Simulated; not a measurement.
All-electron atom: Rf6+ in [Rn] 5f12 (the NIST ground configuration). Method: Dirac Kohn-Sham, PBE, spin-unpolarised, spherical densities, finite nucleus; open shells fill j = l - 1/2 first; Fermi nuclear charge, rms radius 5.95 fm (estimated from 0.836 A^(1/3) + 0.57 fm); computed with a radial shooting solver on a logarithmic mesh with Libxc functionals.

Normalised radial functions P(r) = r R(r) (large component), r in bohr:

r	5d3/2	6s1/2
0.001186	0.0002	0.1189
0.001594	0.0004	0.1360
0.002143	0.0008	0.1518
0.002882	0.0016	0.1636
0.003906	0.0031	0.1674
0.005251	0.0061	0.1571
0.00706	0.0119	0.1262
0.009492	0.0232	0.0685
0.01286	0.0457	-0.0201
0.0173	0.0862	-0.1241
0.02325	0.1562	-0.2149
0.03126	0.2659	-0.2394
0.04237	0.4166	-0.1384
0.05696	0.5580	0.0832
0.07659	0.5901	0.3020
0.103	0.3719	0.2913
0.1395	-0.1575	-0.0667
0.1876	-0.7087	-0.4377
0.2522	-0.7683	-0.2881
0.3391	-0.0527	0.3586
0.456	0.9703	0.6449
0.618	1.4427	-0.0258
0.8308	1.0974	-0.9245
1.117	0.5057	-1.1397
1.502	0.1398	-0.7152
2.035	0.0198	-0.2419
2.736	0.0013	-0.0433
3.679	0.0000	-0.0033
4.946	0.0000	-0.0001

5d3/2: eigenvalue -259.98 eV, 2 radial nodes at r = 0.129, 0.344 bohr, <r> = 0.669 bohr, 90 % of the charge inside 0.969 bohr. 6s1/2: eigenvalue -151.75 eV, 5 radial nodes at r = 0.0121, 0.0516, 0.134, 0.291, 0.613 bohr, <r> = 1.11 bohr, 90 % of the charge inside 1.57 bohr.

Cost: the run behind this took 3.7 s of wall time on one thread (processor not recorded).
